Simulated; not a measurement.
Consider the ligand exchange at the Si–C bond: `C=[C]([AlH2])[SiH2]O` + `O[SiH2]S` → `O[SiH2]O[SiH2]S` + `C=[CH][AlH2]`.

Computed with an electronic-structure code on PBE0-D4/def2-TZVP structures; ΔE is electronic, products minus reactants. CCSD(T)/CBS is the MP2 limit (def2-TZVPP, def2-QZVPP) plus CCSD(T) − MP2 in def2-TZVPP, frozen cores. DFT in def2-TZVPP. B3LYP here is the variant with VWN-RPA as its local correlation; programs differ in this. HSE06 is defined as in plane-wave codes. One conformer a species, not always the lowest.

`C=[C]([AlH2])[SiH2]O`:

Z-matrix (Å, degrees):
```
Si
O 1 1.654
C 1 1.847 2 106.0
H 1 1.493 2 111.5 3 -120.4
H 1 1.493 2 109.3 3 120.3
H 2 0.957 1 117.8 3 -160.8
Al 3 1.947 1 123.3 2 52.1
C 3 1.342 1 119.6 2 -126.6
H 7 1.586 3 122.0 1 11.2
H 7 1.589 3 116.6 1 -170.7
H 8 1.092 3 122.9 1 -0.4
H 8 1.091 3 122.6 1 179.4
```

`O[SiH2]S`:

Cartesian coordinates in Å:
```
O -0.325 -0.183 -1.456
Si -0.215 -0.470 0.157
S 0.475 1.212 1.274
H -0.810 0.598 -1.730
H -1.532 -0.762 0.777
H 0.711 -1.616 0.268
H 1.696 1.221 0.710
```

`O[SiH2]O[SiH2]S`:

Z-matrix (Å, degrees):
```
Si
O 1 1.643
O 1 1.636 2 111.6
H 1 1.475 2 108.1 3 116.7
H 1 1.485 2 107.5 3 -122.1
Si 2 1.629 1 139.3 3 52.1
H 3 0.961 1 116.3 2 -59.0
S 6 2.143 2 112.1 1 -28.4
H 6 1.481 2 110.8 1 87.3
H 6 1.479 2 108.0 1 -149.7
H 8 1.344 6 94.4 2 -73.1
```

`C=[CH][AlH2]`:

```xyz
8

C     0.243    0.667   -1.185
C    -0.521   -0.144   -0.444
Al    0.018   -0.577    1.366
H     1.166    1.094   -0.797
H    -0.007    0.947   -2.207
H    -1.428   -0.525   -0.912
H    -0.845   -1.531    2.297
H     1.374    0.069    1.882
```

**Question.** Is it downhill or uphill in electronic energy at CCSD(T)/CBS, and by how much? (An estimate is asked.)

**Answer.** The program gave: Downhill: ΔE = -118.3 kJ/mol.

**Question.** What do these levels give: B3LYP-D4, HSE06-D4, BHLYP-D4, B2PLYP, B3LYP, LC-ωPBE, MP2/def2-TZVPP, CCSD/def2-TZVPP, MP2/def2-QZVPP, SCS-MP2/def2-QZVPP, MP2/CBS(def2), CCSD/CBS(def2)? (An estimate is asked.)

**Answer.** Computed: B3LYP-D4 -120.8, HSE06-D4 -109.7, BHLYP-D4 -127.9, B2PLYP -120.4, B3LYP -119.5, LC-ωPBE -113.4, MP2/def2-TZVPP -117.1, CCSD/def2-TZVPP -120.9, MP2/def2-QZVPP -117.7, SCS-MP2/def2-QZVPP -121.2, MP2/CBS(def2) -117.1, CCSD/CBS(def2) -121.0 kJ/mol.

Largest T1 diagnostic among the species: 0.012.

From PBE to PBE0 (25 % exact exchange), in def2-TZVPP and without D4, ΔE moves by −5.3 kJ/mol. In def2-TZVPP, CCSD(T) changes the Hartree–Fock value by +16.6 kJ/mol (the triples alone add +2.7 kJ/mol) and MP2 changes it by +17.8 kJ/mol.

Wall-clock times of runs on species here (7 to 12 atoms): PBE0-D4/def2-TZVPP single point (4 runs), 3.2 to 4.7 s each; LC-wPBE/def2-TZVPP single point (3 runs), 3 to 4.1 s each; BHLYP-D4/def2-TZVPP single point (4 runs), 3 to 5.5 s each; MP2/def2-QZVPP single point (4 runs), 19 to 25 s each; PBE0-D4/def2-TZVP relaxation (4 runs), 22 s to 2.8 min each; PBE0-D4/def2-TZVP vibrational analysis (4 runs), 1.8 to 5.7 min each. They ran on 2 to 4 threads of AMD EPYC 7571 or Intel Xeon Platinum 8375C (where recorded). Some hosts were shared with other jobs. The program was a development build.
